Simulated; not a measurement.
Reactions of `O[AsH][SiH3]`.

Isolated molecules relaxed with PBE0-D4/def2-TZVP; ΔE leaves out vibrations. CCSD(T)/CBS adds triple-zeta CCSD(T) − MP2 to the extrapolated MP2 energy (def2 sets, frozen cores). This one scheme is used for every species. Double bonds are as drawn, so ΔE can hold a change between cis and trans. DFT in def2-TZVPP. For As, Ga, Ge outer-core shells are correlated without core-valence functions, which leaves a few kJ/mol of doubt a bond. Scalar relativity is left out up to krypton. Each species was taken in one conformer, which may not be the lowest.

```json
{"reaction": "`O[AsH][SiH3]` + `[OH][GeH3]` → `[SiH3][O][GeH3]` + `O[AsH2]`", "r2SCAN-D4 (kJ/mol)": "-73", "CCSD/CBS(def2) (kJ/mol)": "-82", "CCSD(T)/CBS(def2) (kJ/mol)": "-79"}
{"reaction": "`O[AsH][SiH3]` + `[OH][Ga]([OH])[F]` → `[OH][Ga]([F])[O][SiH3]` + `O[AsH2]`", "r2SCAN-D4 (kJ/mol)": "-70", "CCSD/CBS(def2) (kJ/mol)": "-79", "CCSD(T)/CBS(def2) (kJ/mol)": "-75"}
{"reaction": "`O[AsH][SiH3]` + `[BH2][AlH][OH]` → `[BH2][AlH][O][SiH3]` + `O[AsH2]`", "r2SCAN-D4 (kJ/mol)": "-80", "CCSD/CBS(def2) (kJ/mol)": "-88", "CCSD(T)/CBS(def2) (kJ/mol)": "-84"}
{"reaction": "`O[AsH][SiH3]` + `F[SiH2]P` → `F[SiH2]P[SiH3]` + `O[AsH2]`", "r2SCAN-D4 (kJ/mol)": "-5", "CCSD/CBS(def2) (kJ/mol)": "-4", "CCSD(T)/CBS(def2) (kJ/mol)": "-5"}
{"reaction": "`O[AsH][SiH3]` + `O/C=C/[SiH2]O` → `O/C=C/[SiH2][SiH3]` + `O[AsH]O`", "r2SCAN-D4 (kJ/mol)": "101", "CCSD/CBS(def2) (kJ/mol)": "109", "CCSD(T)/CBS(def2) (kJ/mol)": "106"}
{"reaction": "`O[AsH][SiH3]` + `NN` → `NN[SiH3]` + `O[AsH2]`", "r2SCAN-D4 (kJ/mol)": "-15", "CCSD/CBS(def2) (kJ/mol)": "-18", "CCSD(T)/CBS(def2) (kJ/mol)": "-16"}
{"reaction": "`O[AsH][SiH3]` + `C[SiH2]C#N` → `N#C[SiH3]` + `C[SiH2][AsH]O`", "r2SCAN-D4 (kJ/mol)": "5", "CCSD/CBS(def2) (kJ/mol)": "4", "CCSD(T)/CBS(def2) (kJ/mol)": "3"}
{"reaction": "`O[AsH][SiH3]` + `C[CH2][Al]([OH])[Cl]` → `CC[AsH][SiH3]` + `[OH][Al]([OH])[Cl]`", "r2SCAN-D4 (kJ/mol)": "-144", "CCSD/CBS(def2) (kJ/mol)": "-152", "CCSD(T)/CBS(def2) (kJ/mol)": "-151"}
{"reaction": "`O[AsH][SiH3]` + `C[SiH2]C=N` → `C[SiH2][AsH]O` + `N=C[SiH3]`", "r2SCAN-D4 (kJ/mol)": "1", "CCSD/CBS(def2) (kJ/mol)": "-1", "CCSD(T)/CBS(def2) (kJ/mol)": "-1"}
{"reaction": "`O[AsH][SiH3]` + `[OH][Al]([F])[F]` → `[F][Al]([F])[O][SiH3]` + `O[AsH2]`", "r2SCAN-D4 (kJ/mol)": "-79", "CCSD/CBS(def2) (kJ/mol)": "-88", "CCSD(T)/CBS(def2) (kJ/mol)": "-84"}
```

Largest T1 diagnostic: 0.014, for `[OH][Ga]([OH])[F]`.

Wall times of runs on species here (5 to 13 atoms): PBE0-D4/def2-TZVPP single point (25 runs), 0.4 to 6 s each on 2 to 4 threads; r2SCAN-D4/def2-TZVPP single point (25 runs), 0.75 to 9 s each on 2 to 4 threads; PBE0-D4/def2-TZVP relaxation (25 runs), 2.2 s to 2.6 min each on 2 to 4 threads; CCSD(T)/def2-TZVPP single point (25 runs), 2.1 s to 9.7 min each on 2 to 4 threads, plus one NVIDIA H100 GPU for 3 of the runs; PBE0-D4/def2-TZVP vibrational analysis (22 runs), 9 s to 3.6 min each on 2 to 4 threads. They ran on various AMD EPYC, Arm Neoverse and Intel Xeon processors (where recorded). Some hosts and some GPUs were shared, and the program was a development build.
